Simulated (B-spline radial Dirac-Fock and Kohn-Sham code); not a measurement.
Magnetic form factor of the 4f shell of Am⁴⁶⁺

System: Am⁴⁶⁺ in the configuration [Kr] 4d10 4f3.

These are calculated numbers from a radial finite-basis atomic code; the model is relativistic Hartree-Fock (Dirac-Fock) wave functions, averaged over the configuration. ⟨j_K⟩ is the integral of the 4f radial density with the spherical Bessel function j_K(4πsr), s = sin θ/λ.

Hund's rules give S = 3/2, L = 6, J = 9/2 for 4f3, so g = 0.727, and the dipole approximation is F = ⟨j0⟩ + C₂⟨j2⟩ with C₂ = (2 − g)/g = 1.750.

```
s (Å⁻¹)    ⟨j0⟩    ⟨j2⟩    ⟨j4⟩    ⟨j6⟩  F (dipole)
      0  1.0000  0.0000  0.0000  0.0000      1.0000
   0.05  0.9983  0.0007  0.0000  0.0000      0.9995
    0.1  0.9931  0.0028  0.0000  0.0000      0.9979
   0.15  0.9845  0.0062  0.0000  0.0000      0.9953
    0.2  0.9727  0.0109  0.0000  0.0000      0.9917
   0.25  0.9576  0.0168  0.0001  0.0000      0.9870
    0.3  0.9395  0.0239  0.0002  0.0000      0.9813
   0.35  0.9185  0.0320  0.0004  0.0000      0.9746
    0.4  0.8949  0.0411  0.0007  0.0000      0.9668
   0.45  0.8687  0.0510  0.0011  0.0000      0.9580
    0.5  0.8404  0.0616  0.0016  0.0000      0.9482
    0.6  0.7780  0.0844  0.0032  0.0001      0.9256
    0.7  0.7097  0.1082  0.0056  0.0002      0.8991
    0.8  0.6379  0.1321  0.0090  0.0004      0.8690
    0.9  0.5644  0.1549  0.0134  0.0007      0.8354
      1  0.4913  0.1757  0.0189  0.0013      0.7988
    1.1  0.4202  0.1939  0.0255  0.0021      0.7596
    1.2  0.3526  0.2089  0.0330  0.0032      0.7182
    1.4  0.2321  0.2279  0.0499  0.0065      0.6310
    1.6  0.1350  0.2324  0.0680  0.0115      0.5417
```

Radial moments of the shell: ⟨r²⟩ = 0.09392, ⟨r⁴⟩ = 0.01392, ⟨r⁶⟩ = 0.003001 in powers of bohr.
